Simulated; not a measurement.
Breaking the Bi1–Cl2 bond in BiCl3 (SMILES [Cl][Bi]([Cl])[Cl]) (multiplicity 1 held, fragments rigid). Energies count from the point at 2.450 Å.
Geometry at that point (charge 0, multiplicity 1):
```xyz
4

Bi     0.00035     0.00076     0.45198
Cl    -1.86864    -1.05227    -0.73238
Cl     0.02324     2.14208    -0.73918
Cl     1.84369    -1.09351    -0.73517
```

R- and RO- levels are restricted; in cc, def2 and unpolarised 6-31G sets they are followed outwards from rest. Unrestricted levels (U-) break spin symmetry where that is lower. Levels need not reach the same state.

Cores are frozen in the correlated methods. Filled d and f shells under p-block atoms count as core.

Run with an electronic-structure code.  In def2 rows elements past Kr take small-core potentials, without spin–orbit coupling.

Q: One of these levels gives 2.947 eV for the energy at R = 7.841 Å. Which one is it?
(A) R-MP2/def2-SVP
(B) R-SCS-MP2/def2-SVP
(C) R-CCSD(T)/def2-SVP
(D) U-MP2/def2-SVP

A: D, U-MP2/def2-SVP. The others give 2.654 (R-MP2/def2-SVP), 2.039 (R-SCS-MP2/def2-SVP), 0.916 (R-CCSD(T)/def2-SVP). This far out, restricted CCSD(T) has turned over and lies far too low, which is a failure of the method on a closed-shell reference and not the bond's true energy; the restricted MP2 and SCS-MP2 values rest on the same reference and are not bond energies either.

Doubts at one or more of the structures used: a restricted determinant that unrestricted orbitals would lower (R-MP2/def2-SVP, R-SCS-MP2/def2-SVP, R-CCSD(T)/def2-SVP); a spin-contaminated determinant (U-MP2/def2-SVP); other coupled-cluster roots lie near (R-CCSD(T)/def2-SVP); T1 above 0.05 (R-CCSD(T)/def2-SVP).
